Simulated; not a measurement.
C₆H₁₂N₂Pd⁺, that is trans-PdMe2(CNMe)2 with one electron fewer. The state is a doublet with charge 1. Geometry PBE-D4/def2-SVP, that of the neutral singlet; atoms count from 1.

```xyz
21

Pd    0.001   -0.010   -0.014
C    -2.107    0.157   -0.379
H    -2.561    0.729    0.458
H    -2.598   -0.835   -0.433
H    -2.315    0.697   -1.325
C    -0.276   -1.716    0.837
N    -0.445   -2.762    1.364
C    -0.647   -4.005    1.994
H    -1.613   -4.012    2.541
H     0.170   -4.216    2.714
H    -0.668   -4.818    1.240
C     2.106   -0.157    0.377
H     2.315    0.337    1.351
H     2.704    0.351   -0.407
H     2.443   -1.211    0.440
C     0.279    1.698   -0.864
N     0.448    2.748   -1.383
C     0.649    3.998   -1.999
H     1.507    4.528   -1.535
H    -0.255    4.633   -1.898
H     0.863    3.864   -3.079
```

In the def2 sets Pd takes a core potential; there is no spin–orbit coupling.

(1) Estimate the Mulliken populations from the PBE0/def2-TZVP orbitals of the program.

(2) Where does the spin sit?

(3) And the Mayer bond orders between bonded heavy atoms (over 0.3)?

## Answers

(1) 
| atom | charge (e) | spin (α − β) | d electrons |
| --- | --- | --- | --- |
| Pd1 | 0.34 | -0.12 | 8.64 |
| C2 | -0.48 | 0.56 | – |
| H3 | 0.19 | 0.00 | – |
| H4 | 0.17 | 0.00 | – |
| H5 | 0.17 | 0.00 | – |
| C6 | -0.08 | -0.03 | – |
| N7 | 0.06 | 0.03 | – |
| C8 | -0.28 | 0.00 | – |
| H9 | 0.19 | 0.00 | – |
| H10 | 0.19 | 0.00 | – |
| H11 | 0.19 | 0.00 | – |
| C12 | -0.48 | 0.56 | – |
| H13 | 0.19 | 0.00 | – |
| H14 | 0.17 | 0.00 | – |
| H15 | 0.17 | 0.00 | – |
| C16 | -0.08 | -0.03 | – |
| N17 | 0.07 | 0.03 | – |
| C18 | -0.28 | 0.00 | – |
| H19 | 0.19 | 0.00 | – |
| H20 | 0.19 | 0.00 | – |
| H21 | 0.19 | 0.00 | – |
Mulliken values and Mayer orders depend strongly on the basis.

(2) Summed by element: Pd -0.12, C 1.06, H -0.02, N 0.07, of 1 unpaired in all. Largest on single atoms: C2 0.56, C12 0.56, Pd1 -0.12.

(3) Pd1–C2 0.66 (2.15 Å); Pd1–C6 0.69 (1.93 Å); Pd1–C12 0.66 (2.15 Å); Pd1–C16 0.69 (1.93 Å); C6–N7 2.50 (1.18 Å); N7–C8 0.91 (1.41 Å); C16–N17 2.50 (1.18 Å); N17–C18 0.91 (1.41 Å).
